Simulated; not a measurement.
Born–Oppenheimer molecular dynamics of BClFH2N (6 atoms, charge 0, multiplicity 1). It goes on from the last frame of an earlier run, with new velocities.

The calculation used an electronic-structure code, RKS PBE-D4/def2-SVP.

```
ensemble        : NVT, Nosé–Hoover chain
time step       : 0.5 fs
steps asked     : 100
set temperature : 500 K
thermostat      : time constant 100 fs, chain length 1
masses          : H 2.014 u
seed            : 308674
```

Frames 0.5 fs apart, positions in Å.

Velocities at 40.0 fs (Å/ps):

```
B -2.12 -2.36 0.79
F -0.12 1.99 -3.47
N -12.78 5.41 5.05
H 43.63 -27.06 6.20
H 5.33 0.02 -22.96
Cl 2.98 -0.95 0.58
```

```xyz
6
Properties=species:S:1:pos:R:3 time_fs=40.0 energy_less_start_eV=-0.400 T=1036
B 0.051 -0.030 -0.136
F -0.054 -0.552 1.131
N 1.321 0.002 -0.732
H 2.042 -0.401 -0.208
H 1.700 0.357 -1.795
Cl -1.463 0.610 -0.755
6
Properties=species:S:1:pos:R:3 time_fs=40.5 energy_less_start_eV=-0.392 T=1015
B 0.050 -0.032 -0.135
F -0.054 -0.551 1.130
N 1.315 0.005 -0.730
H 2.065 -0.415 -0.204
H 1.702 0.356 -1.804
Cl -1.462 0.610 -0.755
6
Properties=species:S:1:pos:R:3 time_fs=41.0 energy_less_start_eV=-0.368 T=964
B 0.049 -0.033 -0.135
F -0.054 -0.550 1.128
N 1.309 0.008 -0.729
H 2.089 -0.429 -0.200
H 1.701 0.354 -1.808
Cl -1.460 0.609 -0.755
6
Properties=species:S:1:pos:R:3 time_fs=41.5 energy_less_start_eV=-0.335 T=898
B 0.048 -0.034 -0.134
F -0.054 -0.549 1.126
N 1.303 0.011 -0.728
H 2.111 -0.443 -0.196
H 1.698 0.350 -1.807
Cl -1.459 0.609 -0.754
6
Properties=species:S:1:pos:R:3 time_fs=42.0 energy_less_start_eV=-0.308 T=842
B 0.046 -0.035 -0.132
F -0.054 -0.548 1.124
N 1.298 0.015 -0.728
H 2.133 -0.456 -0.194
H 1.693 0.345 -1.801
Cl -1.457 0.608 -0.754
6
Properties=species:S:1:pos:R:3 time_fs=42.5 energy_less_start_eV=-0.296 T=816
B 0.045 -0.036 -0.131
F -0.054 -0.546 1.122
N 1.294 0.018 -0.728
H 2.152 -0.468 -0.192
H 1.685 0.339 -1.790
Cl -1.456 0.608 -0.754
6
Properties=species:S:1:pos:R:3 time_fs=43.0 energy_less_start_eV=-0.308 T=835
B 0.044 -0.038 -0.129
F -0.053 -0.545 1.120
N 1.290 0.021 -0.729
H 2.167 -0.477 -0.193
H 1.675 0.331 -1.775
Cl -1.455 0.608 -0.754
6
Properties=species:S:1:pos:R:3 time_fs=43.5 energy_less_start_eV=-0.344 T=900
B 0.042 -0.039 -0.127
F -0.053 -0.545 1.118
N 1.288 0.024 -0.730
H 2.180 -0.486 -0.195
H 1.663 0.322 -1.756
Cl -1.453 0.607 -0.754
6
Properties=species:S:1:pos:R:3 time_fs=44.0 energy_less_start_eV=-0.399 T=1000
B 0.041 -0.040 -0.125
F -0.053 -0.544 1.115
N 1.286 0.027 -0.732
H 2.189 -0.492 -0.199
H 1.648 0.312 -1.733
Cl -1.452 0.607 -0.754
6
Properties=species:S:1:pos:R:3 time_fs=44.5 energy_less_start_eV=-0.461 T=1110
B 0.039 -0.042 -0.123
F -0.053 -0.543 1.113
N 1.285 0.029 -0.734
H 2.193 -0.496 -0.205
H 1.632 0.302 -1.707
Cl -1.451 0.607 -0.754
6
Properties=species:S:1:pos:R:3 time_fs=45.0 energy_less_start_eV=-0.510 T=1195
B 0.038 -0.043 -0.120
F -0.052 -0.542 1.111
N 1.285 0.032 -0.735
H 2.194 -0.497 -0.213
H 1.615 0.291 -1.679
Cl -1.450 0.606 -0.754
6
Properties=species:S:1:pos:R:3 time_fs=45.5 energy_less_start_eV=-0.527 T=1221
B 0.037 -0.044 -0.118
F -0.052 -0.541 1.110
N 1.286 0.034 -0.737
H 2.191 -0.497 -0.223
H 1.596 0.281 -1.650
Cl -1.448 0.606 -0.755
```

Of the whole run (50 fs, mean temperature of the second half 1051 K): The conserved energy stayed within 2.3 meV per atom of its start (net change -1.9 meV per atom), so the integration is sound. The mean temperature of the second half is 110 % above the set value. A run of 0.05 ps of so small a system gives no equilibrium averages.

Time of the run: 2.7 min on 1 thread of Arm Neoverse V2, on a shared host, peak memory 0.11 GiB.
